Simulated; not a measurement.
Species: Mo III. Configuration: [Kr] 4d4 (the NIST ground configuration). Method: Dirac Kohn-Sham, LDA (Slater exchange, Perdew-Zunger correlation), spin-unpolarised, spherical densities, finite nucleus; open shells fill j = l - 1/2 first; Fermi nuclear charge, rms radius 4.4091 fm; computed with a radial shooting solver on a logarithmic mesh with Libxc functionals.

Spin-orbit splittings of the eigenvalues, e(l+1/2) - e(l-1/2), with zeta = 2 splitting/(2l+1) and mean radii in bohr:

| shell | occ. | splitting (eV) | zeta (eV) | <r> j=l-1/2 | <r> j=l+1/2 |
|---|---|---|---|---|---|
| 2p | 6 | 106.4 | 70.92 | 0.1308 | 0.1354 |
| 3p | 6 | 17.53 | 11.69 | 0.4239 | 0.4345 |
| 3d | 10 | 3.323 | 1.329 | 0.4135 | 0.4170 |
| 4p | 6 | 2.560 | 1.706 | 1.207 | 1.237 |
| 4d | 4 | 0.2514 | 0.1006 | 1.723 | 1.738 |
| 4f | 0 | 0.0002124 | 0.00006068 | 6.420 | 6.421 |
| 5p | 0 | 0.3093 | 0.2062 | 3.418 | 3.486 |
| 5d | 0 | 0.03320 | 0.01328 | 5.288 | 5.315 |

Time and hardware: the calculation behind this took 0.11 s of wall time on one thread (processor not recorded).
